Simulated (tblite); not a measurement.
Species: C₃H₆N₂OSi.
Structure used (GFN2-xTB), in Å, numbered top down from 1:
```xyz
13
C3H6N2OSi angstrom
C     -2.1954   -0.0657   -0.1304
C     -0.7060   -0.2189   -0.2606
O     -0.1148   -0.3680   -1.3130
N      0.0339   -0.1878    0.8696
Si     1.7504   -0.3632    0.5406
C      2.2916    1.1344   -0.4321
N      2.6358    2.0670   -0.9998
H     -2.6578   -0.1479   -1.1098
H     -2.4259    0.9091    0.2960
H     -2.5942   -0.8353    0.5277
H     -0.4062   -0.0721    1.7675
H      2.3384   -0.2536    1.8787
H      2.0459   -1.5974   -0.1663
```

All values are computed: GFN2-xTB (tblite) harmonic vibrations without scaling, gas phase. The method is semi-empirical: single wavenumbers can be off by several per cent or more. Modes of hydrogen on silicon can be 10 to 20 % off. One conformer, not necessarily the lowest.

Harmonic wavenumbers (cm⁻¹): 60.4, 66.2, 88.0, 124.6, 166.9, 285.9, 332.2, 375.0, 507.1, 512.8, 553.4, 589.0, 604.2, 640.4, 718.9, 759.7, 828.2, 962.6, 994.7, 1005.0, 1180.8, 1365.4, 1384.9, 1451.9, 1461.1, 1701.9, 2249.0, 2354.2, 2362.5, 3020.6, 3025.2, 3063.9, 3472.3.

A = 3981, B = 1437, C = 1222 MHz; mass 114.025 u (most abundant isotopes); point group C1, symmetry number 1.

Problem. Zero-point energy?

Solution. Half the sum of the wavenumbers: 19134 cm⁻¹ = 54.71 kcal/mol.

Problem. Entropy at 500 K, 1 bar (ideal gas, RRHO, classical rotation)?

Solution. Translation 42.70, rotation 29.76, vibration 41.74: S = 114.2 cal/(mol K).

Problem. And Cp and H(500 K) − H(0)?

Solution. Cp = 44.03 cal/(mol K), of which vibrations give 36.08 (their classical limit is 33 R = 65.6); H(500 K) − H(0) = 14.22 kcal/mol without the zero-point energy, 10.24 from vibrations.

Problem. Which modes carry the vibrational entropy at 500 K?

Solution. 60.4 cm⁻¹: 5.47; 66.2 cm⁻¹: 5.29; 88.0 cm⁻¹: 4.72; 124.6 cm⁻¹: 4.04; 166.9 cm⁻¹: 3.46; 285.9 cm⁻¹: 2.43 cal/(mol K); the other 27 give 16.33 together.

Problem. What must be added to the electronic energy to get the Gibbs energy at 500 K and 1 bar?

Solution. ZPE + [H(500 K) − H(0)] − T·S = 54.71 + 14.22 − 57.10 = 11.83 kcal/mol.

Problem. How do the functions run with temperature in this model?

Solution. 
| T (K) | S (cal/(mol K)) | Cp (cal/(mol K)) | H − H(0) (kcal/mol) | G − H(0) (kcal/mol) | ln q(vib) |
| --- | --- | --- | --- | --- | --- |
| 150 | 75.8 | 21.7 | 2.27 | -9.10 | 2.89 |
| 250 | 88.8 | 29.6 | 4.84 | -17.35 | 5.24 |
| 298.15 | 94.3 | 33.1 | 6.35 | -21.76 | 6.34 |
| 400 | 104.9 | 39.2 | 10.05 | -31.92 | 8.58 |
| 600 | 122.6 | 47.9 | 18.82 | -54.73 | 12.71 |
| 900 | 143.7 | 56.3 | 34.56 | -94.81 | 18.19 |

q(vib) and H(0) count from the zero-point level.

Hindered rotation and anharmonicity are outside this model. Other conformers, if any are populated, would add a mixing term that is left out. The structure is chiral; the term R ln 2 for an equal mix with its mirror image is left out.

Time and hardware: the GFN2-xTB harmonic vibrations run behind this (13 atoms in its input) needed 0.58 s of wall time on one thread of Arm Neoverse N1. The host was shared with other jobs.
